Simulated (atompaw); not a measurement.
gold (Au): PAW (atompaw) pseudisation with LDA (PW92), scalar-relativistic reference atom.

atompaw 4.2.0.5 was run on this input:

```
Au 79
LDA-PW scalarrelativistic loggrid 2001 logderivrange -11 5 401
6 6 5 4 0 0
6 0 0
6 1 0
5 2 8
0 0 0
c
c
c
c
c
v
c
c
c
c
v
c
c
v
v
3
2.80 2.25 2.25 2.70
y
0.9
n
y
-1.15
n
y
-2.7
n
y
-7.1
n
custom rrkj gramschmidtortho gaussian
4 -0.5 troulliermartins
2.80
2.80
2.80
2.80
2.80
2.80
0.75
0.75
PWSCFOUT
UPFDX 0.0125d0 UPFXMIN -7.d0 UPFZMESH 79.d0
END
```

Command:

```bash
atompaw < Au.input > Au.log
```

Output (summary file):

```
[... start of the log left out ...]
         rc =    2.8045443614934404
        irc =         1513
   rc_shape =    2.2513089236103467
    rc_vloc =    2.2513089236103467
    rc_core =    2.7098912166734026
   Vloc: Norm-conserving Troullier-Martins with l= 4;e=  -5.0000E-01
   Projector type: RRKJ pseudization + Gram-Schmidt ortho.
   Gaussian compensation charge shape with gausstol =   1.0000E-04

 Number of basis functions     8
 No.   n  nodes  l      Energy         Cp coeff         Occ
  1    6    5    0   -0.2476107E+01  0.1000000E+01  0.0000000E+00
  2  999    6    0    0.9000000E+00  0.1075955E+00  0.0000000E+00
  3    6    4    1   -0.1751779E+01  0.1000000E+01  0.0000000E+00
  4  999    5    1   -0.1150000E+01  0.4396885E-02  0.0000000E+00
  5    5    2    2   -0.3007650E+01  0.1000000E+01  0.8000000E+01
  6  999    3    2   -0.2700000E+01  0.7889570E+00  0.0000000E+00
  7    4    0    3   -0.8691256E+01  0.1000000E+01  0.1400000E+02
  8  999    1    3   -0.7100000E+01  0.1354907E-01  0.0000000E+00

 Eigenvalues of overlap operator (in the basis of projectors):
    1       -1.13978534E+00
    2        6.00739843E-02
    3        1.77152104E-01
    4        1.18150390E+00
    5        1.45443053E+00
    6        2.97820306E+00
    7        1.78398149E+02
    8        6.75791641E+03

The overlap operator has at least one negative eigenvalue!
It might be not positive definite...
Program is stopping.
This probably means that your projectors are too similar
or that your PAW basis is incomplete.
Advice: try to change your input parameters (f.i. : reference energies).
```

The run stopped because the overlap operator built from these waves and projectors is not positive definite.

The run took about 12 s on one core of a shared server CPU.
